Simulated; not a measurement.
The gradient vanishes at this geometry of H2O3Si2.

```xyz
7

Si     1.0106     0.1459     0.0282
Si    -1.0106    -0.1459    -0.0282
O      0.1986    -1.3404    -0.1793
O     -0.0894     0.8286    -1.0834
O     -0.1092     0.5118     1.2627
H      2.4584     0.3550     0.0686
H     -2.4584    -0.3550    -0.0687
```
Charge 0, spin multiplicity 1.

Problem. Minimum or saddle, according to PBE0/def2-TZVP, restricted?

Solution. Minimum. Vibrational wavenumbers (cm⁻¹): 434, 434, 511, 511, 685, 685, 690, 690, 738, 797, 902, 902 (the lowest ones).
